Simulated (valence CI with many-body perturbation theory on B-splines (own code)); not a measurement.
Values are calculated unless marked as measured or tabulated.
## Energy levels of Mt⁶⁸⁺

Method: valence CI with perturbative core correlation (CI+MBPT): five valence electrons over a frozen Dirac-Fock core [Kr], a basis of 7 s, 7 p, 8 d, 6 f, 4 g, 1 h functions for each j, with the one-electron correlation potential Σ1, the two-electron term Σ2, the three-electron term Σ3, Breit, model QED; selected CI, second order for the rest, scaled by the run's own slope (own B-spline code, finite nucleus).

No measured spectrum was set against this ion. As an estimate, large intervals hold to a few tenths of a per cent, small ones and those within an open d or f shell to about a per cent. The list stops below the first excitations out of the core. Only levels of the ground parity were solved; by the run's estimate the other parity begins above the list, which can be wrong where configurations are misplaced.

Levels 1 to 10 of 10, with energies above the lowest level, (4d3/2^4 4d5/2) J=5/2. "Leading %" is the weight of the configuration and term that name the level; weights of strongly mixed levels are sums over their largest components and can fall short, so below about 35 % the name and the second component can differ from the true leading terms, or belong to a minority configuration. In the jj column 3d3/2^4 stands for four electrons in 3d with j = 3/2.

```
No.  Configuration  Term     J  E (eV)  Leading %  Second component               Leading jj
  1            4d5    2D   5/2    0.00         29       21 % 4d5 4P     4d3/2^4 4d5/2 (99 %)
  2            4d5    6S   5/2  127.65         28       26 % 4d5 4P   4d3/2^3 4d5/2^2 (99 %)
  3            4d5    4G   7/2  135.04         28       26 % 4d5 2F  4d3/2^3 4d5/2^2 (100 %)
  4            4d5    4D   3/2  136.40         36       25 % 4d5 4P  4d3/2^3 4d5/2^2 (100 %)
  5            4d5    2H  11/2  136.42         48       26 % 4d5 4G  4d3/2^3 4d5/2^2 (100 %)
  6            4d5    2G   9/2  140.08         38       23 % 4d5 4F  4d3/2^3 4d5/2^2 (100 %)
  7            4d5    2D   5/2  142.86         43       22 % 4d5 2F   4d3/2^3 4d5/2^2 (99 %)
  8            4d5    2F   7/2  145.39         40       39 % 4d5 2G  4d3/2^3 4d5/2^2 (100 %)
  9            4d5    2S   1/2  146.46         38       29 % 4d5 4P   4d3/2^3 4d5/2^2 (99 %)
 10            4d5    2D   3/2  158.62         68       14 % 4d5 4F   4d3/2^3 4d5/2^2 (99 %)
```

The ionisation energy to 4d4 3P_0 of the next ion comes out as 4925.7 eV (NIST: 4920 ± 50 eV (theoretical)). All 10 levels together are meant to be complete up to 243.48 eV.

Run time: the run behind this took 66 s (wall time) on one thread of Arm Neoverse V2. The host was shared, so the time is rough.
